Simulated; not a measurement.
`C[SiH2]OC(F)F` + `C=[N][SnH3]` → `C=[N][SnH2][CH3]` + `FC(F)O[SiH3]`  (formal exchange of groups at a C–Si bond)

Program: an electronic-structure code. Geometries: PBE0-D4/def2-TZVP. ΔE: electronic, gas phase. CBS: MP2 limit from def2 TZ/QZ plus the TZ coupled-cluster correction, frozen cores. def2 core potentials past Kr. For Sn outer-core shells are correlated without core-valence functions, which leaves a few kJ/mol of doubt a bond. Each species was taken in one conformer, which may not be the lowest.

| species | CCSD/def2-TZVPP energy (Eh) |
| --- | --- |
| `C[SiH2]OC(F)F` | -643.36284 |
| `C=[N][SnH3]` | -309.28474 |
| `C=[N][SnH2][CH3]` | -348.52877 |
| `FC(F)O[SiH3]` | -604.11293 |

Task: Work out ΔE.

Result: ΔE = (-348.52877) + (-604.11293) − (-643.36284) − (-309.28474) = 0.00588 Eh = +3.7 kcal/mol. CCSD(T)/CBS gives +2.9 kcal/mol.

Largest T1 diagnostic among the species: 0.014.

In def2-TZVPP, CCSD(T) changes the Hartree–Fock value by −1.0 kcal/mol (the triples alone add −0.2 kcal/mol) and MP2 changes it by −1.8 kcal/mol.

Wall times of runs on species here (8 to 12 atoms): PBE0-D4/def2-TZVPP single point (4 runs), 2.4 to 4.9 s each; PBE0-D4/def2-TZVP vibrational analysis (2 runs), 1.8 to 3.5 min each. They ran on 2 to 4 threads of various Arm Neoverse and Intel Xeon processors. The hosts were shared, and the program was a development build.
